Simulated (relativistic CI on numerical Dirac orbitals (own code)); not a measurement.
**One change at a time: Lv XXXIX**

Base calculation: Dirac-Coulomb-Breit CI, KLI orbitals optimised for each configuration, a model potential for QED, unscaled Slater integrals.

CI space (outside the closed core [Kr] 4d10 4f14): 5s2.5p6.5d10, 5s2.5p6.5d9.5f, 5s2.5p6.5d9.6s, 5s2.5p6.5d9.5g, 5s2.5p5.5d10.5f, 5s2.5p6.5d9.6p, 5s2.5p5.5d10.5g, 5s.5p6.5d10.5f, 5s2.5p6.5d9.6d. Double excitations out of closed p, d and f shells are left out; levels of such configurations are missing from the list, as are those of other unlisted configurations, and high levels can miss mixing partners.

The lowest level and the first level of each name with at least 55 % of one term (blank where a level has no safe partner in the second run):

| Level | Base (cm⁻¹) | Shift (cm⁻¹) |
| --- | --- | --- |
| 5s2.5p6.5d10 1S_0 | 0 | 0 |
| 5s2.5p6.5d9.5f 3P°_0 | 1728386 | +843 |
| 5s2.5p6.5d9.5f 3P°_1 | 1753424 | +822 |
| 5s2.5p6.5d9.5f 3F°_3 | 1804711 | +835 |
| 5s2.5p6.5d9.5f 3H°_6 | 1861254 | +522 |
| 5s2.5p6.5d9.5f 3F°_4 | 1897588 | +521 |
| 5s2.5p6.5d9.5f 3G°_5 | 1910984 | +520 |
| 5s2.5p6.5d9.5f 3D°_1 | 1987104 | +457 |
| 5s2.5p6.5d9.5f 3H°_4 | 2143332 | +249 |
| 5s2.5p6.5d9.6s 3D_3 | 2152791 | -8236 |
| 5s2.5p6.5d9.6s 1D_2 | 2166815 | -8233 |
| 5s2.5p6.5d9.5f 3G°_3 | 2196541 | +245 |
| 5s2.5p6.5d9.5f 1P°_1 | 2456712 | +301 |
| 5s2.5p6.5d9.6s 3D_1 | 2525987 | -8833 |

At this charge energies of transitions that change n are usually good to better than 1 %, and those within a shell (Δn = 0) to a few per cent.

Question: One thing was changed in a second run, which moved the levels as shown. Which?
A. P86 correlation estimate
B. QED terms removed
C. configuration mixing switched off
D. Breit term removed

Answer: B. QED terms removed. QED shifts follow the density of s (and p1/2) electrons at the nucleus, so configurations move by their count of such electrons; where none moves, the smaller shifts of p3/2 electrons and of j = l + 1/2 against j = l − 1/2 set the pattern.

LS names give the leading component of a level, which can be under half, so a name can repeat, a term be missing and a line seem to break the LS rules.

Run times: of two timed runs behind this, the shorter took 1.1 s of wall time and the longer 1.5 s, on one thread of Intel Xeon Platinum 8259CL (Skylake/Cascade Lake). The hosts were shared with other jobs.
